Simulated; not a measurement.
A set of 12 reactions (group exchange), with CCSD(T)/CBS values in kJ/mol:

```
                                                             reaction     ΔE
`[SiH3][GeH2][CH2]S` + `CCB(Cl)Cl` → `[SiH3][GeH2][B](Cl)Cl` + `CCCS`   28.0
       `N[Si](F)(F)Cl` + `N[SiH](O)Cl` → `N[SiH](O)[Si](N)(F)F` + Cl₂  406.8
        `CO[SiH](N)F` + `CO[SiH2]Cl` → `CO[SiH](F)O[SiH2]Cl` + CH₃NH₂  -74.7
                                `NB(F)[SiH3]` + CH₄ → `CB(N)F` + SiH₄  -22.7
`[OH][Al]([OH])[O][SiH3]` + `C#C` → `C#[C][Al]([OH])[OH]` + `O[SiH3]`   94.6
             `N[SiH2]C(F)[SiH3]` + CH₃OH → `OCC(F)[SiH3]` + `N[SiH3]`    8.2
                 `O[SiH2][SiH](O)Cl` + CH₄ → `C[SiH](O)[SiH2]O` + HCl  111.0
             `C#C[CH](C)[SnH3]` + `CC=O` → `C[C](=O)[SnH3]` + `C#CCC`    9.3
                    `C[O][AlH][F]` + `CCl` → `C[O][AlH][CH2]Cl` + H–F  188.6
    `C[SiH2][SiH](F)F` + `O[SiH2]O` → `C[SiH2][SiH](O)O` + `F[SiH2]F`    4.3
               `N=[CH][AlH][F]` + `COC=O` → `C[O][AlH][F]` + `N=CC=O`  -98.6
        `N[Si@@H](F)S[Si@@H](N)F` + BH₃ → `B[SiH](N)F` + `N[SiH](F)S`   95.5
```

Gas-phase electronic energies from the program, PBE0-D4/def2-TZVP geometries. CBS: MP2 limit from def2 TZ/QZ plus the TZ coupled-cluster correction, frozen cores. This one scheme is used for every species. Functionals use def2-TZVPP. B3LYP here is the variant with VWN-RPA as its local correlation; programs differ in this. def2 core potentials past Kr. For Ge, Sn outer-core shells are correlated without core-valence functions, which leaves a few kJ/mol of doubt a bond. Scalar relativity is left out up to krypton. One conformer a species, not always the lowest. Close contacts that the SMILES don't draw, and that count in the energies: Cl···Al 2.55 Å in `C[O][AlH][CH2]Cl`.

(1) Give the mean, mean absolute and largest difference (level minus CCSD(T)/CBS, kJ/mol) for: PBE0-D4, B3LYP-D4, ωB97M-V, PBE, r2SCAN, PBE0, MP2/def2-TZVPP, SCS-MP2/def2-TZVPP, CCSD(T)/def2-TZVPP, HF/def2-QZVPP, MP2/def2-QZVPP, HF/CBS(def2), MP2/CBS(def2), CCSD/CBS(def2). (Best estimate.)

The largest T1 diagnostic in the set is 0.015, for `C[C](=O)[SnH3]` (customary mark 0.02).

CCSD(T)/CBS is a level of theory with its own doubt, and the functionals carry their triple-zeta basis error, so these figures describe this set and don't rank the functionals.

Results:

(1) The program gave:
| level | mean | mean absolute | largest |
| --- | --- | --- | --- |
| PBE0-D4 | -1.2 | 5.2 | -13.9 |
| B3LYP-D4 | -0.4 | 4.3 | -19.3 |
| ωB97M-V | 1.2 | 2.8 | 6.3 |
| PBE | -3.9 | 11.2 | -35.8 |
| r2SCAN | 1.3 | 3.9 | -9.2 |
| PBE0 | -1.4 | 5.7 | -11.7 |
| MP2/def2-TZVPP | 3.3 | 5.1 | 25.6 |
| SCS-MP2/def2-TZVPP | 2.0 | 4.1 | 13.8 |
| CCSD(T)/def2-TZVPP | -0.5 | 1.5 | -3.7 |
| HF/def2-QZVPP | 5.0 | 10.4 | 32.2 |
| MP2/def2-QZVPP | 3.6 | 5.1 | 23.5 |
| HF/CBS(def2) | 5.0 | 10.5 | 32.1 |
| MP2/CBS(def2) | 3.8 | 5.2 | 22.8 |
| CCSD/CBS(def2) | 0.5 | 1.9 | 5.3 |

Wall times of runs on species here (2 to 13 atoms): PBE0-D4/def2-TZVPP single point (46 runs), 0.15 to 19 s each on 2 to 4 threads, plus one NVIDIA H100 GPU for 6 of the runs; wB97M-V/def2-TZVPP single point (46 runs), 0.55 to 74 s each on 2 to 4 threads, plus one NVIDIA H100 GPU for 6 of the runs; MP2/def2-QZVPP single point (31 runs), 2.5 to 42 s each on 2 to 4 threads, plus one NVIDIA H100 GPU for 6 of the runs; PBE0-D4/def2-TZVP vibrational analysis (32 runs), 1.2 s to 4.1 min each on 2 to 4 threads, plus one NVIDIA H100 GPU for one of the runs. They ran on various AMD EPYC, Arm Neoverse and Intel Xeon processors (where recorded). Some hosts and some GPUs were shared with other jobs. The program was a development build.
